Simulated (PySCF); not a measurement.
Computed with B3LYP-D3(BJ)/def2-TZVP // PBE-D3(BJ)/def2-SVP in PySCF. All species are isolated molecules in the gas phase. One relaxed conformer stands for a flexible species; it need not be the lowest. B3LYP has the VWN-RPA correlation part, as in Gaussian. 

Reference species: [Mo(Cl)6] (neutral, multiplicity 1).

```json
{
 "HOMO–LUMO gap": "2.82 eV",
 "LUMO": "-6.09 eV",
 "coordination_number": "6"
}
```

After one change: the HOMO–LUMO gap increases by 0.19 eV; the LUMO increases by 0.96 eV; the coordination number is nearly the same.

What was changed between the two runs? The new species is one of these.
(A) [Mo(Cl)3(CH3)3]
(B) [Mo(Cl)5(CH3)]
(C) [Mo(CH3)6]
(D) [Mo(Cl)4(CH3)2]

D, [Mo(Cl)4(CH3)2]
